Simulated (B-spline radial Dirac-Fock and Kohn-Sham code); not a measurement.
# Th: non-radiative channels of the 3p1/2 vacancy

System: neutral thorium, configuration [Rn] 5f2 6d2 (not the ground configuration).

Level of theory: independent-particle rates on relativistic LDA orbitals of the hole state (multipoles up to L = 3, Coulomb Auger matrix elements, transition energies from Dirac-Fock); an atomic code on a B-spline grid. Kinetic energies are configuration averages from the vacuum level; the two-hole energies are estimated from single-hole states.

```csv
transition,kinetic energy (eV),width (meV),share (%)
M2-M3N5,69.61,230,1.6
M2-M4N2,129.0,825,5.7
M2-M5N2,287.0,924,6.4
M2-M4N3,336.3,609,4.2
M2-M3N6,404.8,484,3.4
M2-M3N7,415.3,404,2.8
M2-M4N4,591.7,280,1.9
M2-M4N5,628.7,418,2.9
M2-M4N6,967.1,2620,18.2
M2-M4N7,974.9,4110,28.6
M2-M4O1,1030.4,194,1.3
M2-M4O2,1093.6,157,1.1
M2-N2N4,2918.5,151,1.0
M2-N2N5,2951.2,236,1.6
M2-N2N7,3295.9,160,1.1
M2-N6N7,4129.4,166,1.2
```

Coster-Kronig rates are the weakest part of this model and often come out 1.5 to 2.5 times too large. The listed channels hold 83 % of the non-radiative rate. Summed by principal shells, of 14.4 eV in all: MMN 79.7 %, MNN 9.0 %, MMO 7.7 %, MNO 2.2 %, MMP 1.0 %, MNP 0.3 %.

Values without a named source are computed, but for edge energies of neutral atoms, which are taken from tables.
